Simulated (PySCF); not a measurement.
**How the electrostatic solvation energy scales with the dielectric constant**

System: H$_{6}$Cl$_{2}$Si$_{3}$ (SMILES [SiH3][Si]([SiH3])(Cl)Cl), singlet, at a GFN2-xTB geometry. Level: HF/6-31G (PySCF). Sums are taken with unrounded values, so a last digit can differ.

IEF-PCM at a fixed geometry gives E(solvent) - E(gas) = -5.38 kcal/mol in water (ε = 78.3553). Other solvents: dimethylsulfoxide (ε = 46.826), dichloromethane (ε = 8.93).

### Question
Estimate the other solvents by scaling with f(ε) = (ε - 1)/(2ε + 1) (Onsager, for a dipole).

### Answer
f = 0.4905 for water; each estimate is -5.38 × f(ε)/0.4905.
| solvent | f(ε) | estimate (kcal/mol) | IEF-PCM run (kcal/mol) |
|---|---|---|---|
| dimethylsulfoxide | 0.4842 | -5.31 | -5.30 |
| dichloromethane | 0.4205 | -4.61 | -4.53 |
The scaling leaves out higher multipoles, the cavity's shape and the solute's polarisation. Cavity and dispersion terms are in neither column.
